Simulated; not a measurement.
Series: H-ended Si nanodots with P on the central site. Isolated molecules, 0 K electronic values unless said otherwise. Each species was relaxed from one start; no search for lower structures was made at this level.

Level of theory: PBE-D3(BJ)/def2-SVP run with an electronic-structure code.

| species | highest occupied spin orbital (eV) | vertical ionisation energy (Delta-SCF) (eV) | vertical electron affinity (Delta-SCF) (eV) | dipole moment (D) |
|---|---|---|---|---|
| PSi16H36 nanodot (central Si replaced) | -4.17 | 5.86 | 2.03 | 2.13 |
| PSi28H36 nanodot (central Si replaced) | -3.64 | 5.12 | (withheld) | (withheld) |
| PSi34H36 nanodot (central Si replaced) | -3.55 | (withheld) | 1.86 | 0.51 |

Q: What belongs in the gaps?

A: 
- PSi28H36 nanodot (central Si replaced), vertical electron affinity (Delta-SCF) (eV): 1.84
- PSi28H36 nanodot (central Si replaced), dipole moment (D): 0.42
- PSi34H36 nanodot (central Si replaced), vertical ionisation energy (Delta-SCF) (eV): 4.96
